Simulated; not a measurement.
All-electron atom: Mg2+ in [Ne] (the NIST ground configuration). All-electron calculation, non-relativistic Kohn-Sham, OLYP, spin-polarised, spherical densities, point nucleus. Program: a radial shooting solver on a logarithmic mesh with Libxc functionals.

Local quantities along the radius. ELF = 1/(1 + alpha^2) is the electron localisation function; alpha = (tau - tau_W)/tau_unif compares the Pauli kinetic energy density with that of the uniform gas (summed over spins).

```
   r/bohr * ELF (the largest magnitude, 1, reaches the edge; | marks zero)
 0.007665 |                                                      *
 0.008505 |                                                      *
 0.009437 |                                                      *
  0.01047 |                                                      *
  0.01153 |                                                      *
  0.01279 |                                                      *
  0.01419 |                                                      *
  0.01575 |                                                      *
  0.01733 |                                                      *
  0.01923 |                                                      *
  0.02134 |                                                      *
  0.02368 |                                                      *
  0.02607 |                                                      *
  0.02892 |                                                      *
  0.03209 |                                                      *
  0.03561 |                                                      *
   0.0392 |                                                      *
  0.04349 |                                                      *
  0.04826 |                                                      *
  0.05355 |                                                      *
  0.05895 |                                                      *
  0.06541 |                                                      *
  0.07258 |                                                      *
  0.08053 |                                                      *
  0.08864 |                                                     *
  0.09836 |                                                     *
   0.1091 |                                                    *
   0.1211 |                                                 *
   0.1333 |                                             *
   0.1479 |                                     *
   0.1641 |                            *
   0.1821 |                  *
   0.2005 |             *
   0.2224 |          *
   0.2468 |         *
   0.2739 |            *
   0.3015 |                *
   0.3345 |                        *
   0.3712 |                                *
   0.4118 |                                      *
   0.4533 |                                          *
    0.503 |                                            *
   0.5582 |                                              *
   0.6193 |                                               *
   0.6817 |                                               *
   0.7564 |                                              *
   0.8394 |                                             *
   0.9314 |                                            *
    1.025 |                                         *
    1.138 |                                     *
    1.262 |                               *
    1.401 |                        *
    1.542 |                *
    1.711 |         *
    1.898 |    *
    2.106 | *
    2.318 |*
    2.572 *
```

On this mesh the ELF has minima near r = 0.25 bohr, which separate the shells, and maxima near 0.68 (0.87).

Cost: the run behind this needed 0.07 s on one thread (processor not recorded).
